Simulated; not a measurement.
Calculated with an electronic-structure code (gas phase, PBE0-D4/def2-TZVP geometries, no zero-point term in ΔE). CCSD(T)/CBS adds triple-zeta CCSD(T) − MP2 to the extrapolated MP2 energy (def2 sets, frozen cores). DFT in def2-TZVPP. B3LYP here is the variant with VWN-RPA as its local correlation; programs differ in this. Elements past krypton have def2 core potentials. For Ga, Te outer-core shells are correlated without core-valence functions, which leaves a few kJ/mol of doubt a bond. Scalar relativity is left out up to krypton. One conformer a species, not always the lowest.

Reaction (redistribution): `O[SiH2]C(F)[TeH]` + `[SiH3][GaH][SH]` → `O[SiH2][GaH][SiH3]` + `FC(S)[TeH]`

```tsv
level	ΔE (kJ/mol)	difference from CCSD(T)/CBS
PBE-D4	137.5	-14.8
B3LYP-D4	146.6	-5.7
ωB97X-V	145.8	-6.5
B2PLYP	150.3	-2.0
PBE	136.2	-16.1
r2SCAN	150.2	-2.1
PBE0	142.0	-10.3
B3LYP	144.5	-7.8
HF/def2-TZVPP	157.2	4.9
MP2/def2-TZVPP	157.6	5.3
SCS-MP2/def2-TZVPP	153.8	1.5
CCSD/def2-TZVPP	151.2	-1.1
CCSD(T)/def2-TZVPP	151.4	-0.9
HF/def2-QZVPP	157.0	4.7
MP2/def2-QZVPP	158.0	5.7
HF/CBS(def2)	156.9	4.6
CCSD(T)/CBS	152.3	0
```

Largest T1 diagnostic among the species: 0.014.

From PBE to PBE0 (25 % exact exchange), in def2-TZVPP and without D4, ΔE moves by +5.8 kJ/mol.

CCSD(T)/CBS has its own doubt, a few kJ/mol and more with outer-core shells, so smaller differences from it don't rank the levels.

Wall times of runs on species here (7 to 11 atoms): PBE-D4/def2-TZVPP single point (4 runs), 1.7 to 4.7 s each; B3LYP-D4/def2-TZVPP single point (4 runs), 3.1 to 11 s each; PBE0-D4/def2-TZVP relaxation (4 runs), 25 s to 3.7 min each; CCSD(T)/def2-TZVPP single point (4 runs), 56 s to 5.4 min each. They ran on 2 to 4 threads of various AMD EPYC, Arm Neoverse and Intel Xeon processors. The hosts were shared, and the program was a development build.
